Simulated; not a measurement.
Series: Si29H36, core. Gas-phase values, no solvent. Each species was relaxed from one start; no search for lower structures was made at this level. In the def2 sets, heavy atoms carry core potentials.

The LUMO from two functionals at the same geometries (PBE-D3(BJ)/def2-SVP), both: PBE-D3(BJ)/def2-SVP and B3LYP-D3(BJ)/def2-SVP. B3LYP has the VWN-RPA correlation part, as in Gaussian.

```csv
species,PBE-D3(BJ)/def2-SVP (eV),B3LYP-D3(BJ)/def2-SVP (eV)
unchanged dot (Si29H36 nanodot),-2.43,-1.78
central Si replaced by P+ (PSi28H36+ (central Si replaced)),-5.48,-4.83
central Si replaced by C (CSi28H36 (central Si replaced)),-2.63,-1.95
central Si replaced by Ge (GeSi28H36 (central Si replaced)),-2.49,-1.84
central Si replaced by Sn (SnSi28H36 (central Si replaced)),-2.49,-1.85
central Si replaced by S (SSi28H36 (central Si replaced)),-2.66,-2.01
central Si replaced by Se (SeSi28H36 (central Si replaced)),-2.87,-2.36
central Si replaced by Te (TeSi28H36 (central Si replaced)),-3.07,-2.55
central Si removed (Si28H36 (central vacancy)),-2.51,-1.88
```

Over these rows, drawn at random from the members with no instability flagged (it was tested for open shells, ions and some series alone), PBE minus B3LYP-D3(BJ): mean -0.62 eV, from -0.69 eV to -0.52 eV.
